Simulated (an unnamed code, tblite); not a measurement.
Removing an electron: W(NMe)2(OH)2 (C₂H₈N₂O₂W). Total charge 0; singlet. Geometry: PBE-D4/def2-SVP. The unnamed code, gas phase; energy differences of separate SCF runs; the oxidised species was run as a doublet alone.

```xyz
15

W    -0.454    0.853    0.560
N    -0.813    0.450   -1.128
C    -0.829   -0.233   -2.376
H    -1.844   -0.632   -2.602
H    -0.555    0.453   -3.209
H    -0.118   -1.090   -2.402
N     0.724   -0.283    1.238
C     1.669   -1.342    1.342
H     2.687   -0.950    1.568
H     1.396   -2.039    2.167
H     1.739   -1.944    0.407
O    -2.110    0.675    1.541
H    -2.104    0.269    2.426
O     0.363    2.603    0.610
H     0.250    3.211   -0.142
```

In the def2 sets W takes a core potential; there is no spin–orbit coupling. The xTB rows come from tblite.

Problem. Estimate orbital energies and vertical ionisation energies at: GFN1-xTB; GFN2-xTB; PBE-D4/def2-TZVP; PBE0-D4/def2-TZVP.

Solution. 
```json
{"level": "GFN1-xTB", "−HOMO (eV)": "10.08", "vertical IE (eV)": "12.85", "−LUMO (eV)": "5.96", "HOMO–LUMO gap (eV)": "4.12"}
{"level": "GFN2-xTB", "−HOMO (eV)": "9.29", "vertical IE (eV)": "12.15", "−LUMO (eV)": "6.43", "HOMO–LUMO gap (eV)": "2.87"}
{"level": "PBE-D4/def2-TZVP", "−HOMO (eV)": "5.52", "vertical IE (eV)": "8.21", "−LUMO (eV)": "1.31", "HOMO–LUMO gap (eV)": "4.21"}
{"level": "PBE0-D4/def2-TZVP", "−HOMO (eV)": "6.79", "vertical IE (eV)": "8.49", "−LUMO (eV)": "0.54", "HOMO–LUMO gap (eV)": "6.24"}
```

Run but left out: HF/def2-TZVP (charge +1 doublet: ⟨S²⟩ 1.27, where a pure state has 0.75).  Raw xTB energy differences between charge states are shifted by several eV; the methods need an empirical correction for them.

Wall-clock times with 15 atoms in the input: PBE-D4/def2-TZVP single point in the unnamed code (2 runs), 3 to 6.5 s each on 4 threads; PBE0-D4/def2-TZVP single point in the unnamed code (2 runs), 6.5 to 24 s each on 4 threads. They ran on Arm Neoverse V2. The times give a sense of scale, and aren't a controlled comparison. The hosts were shared, so the times are rough. The unnamed code was a development build.
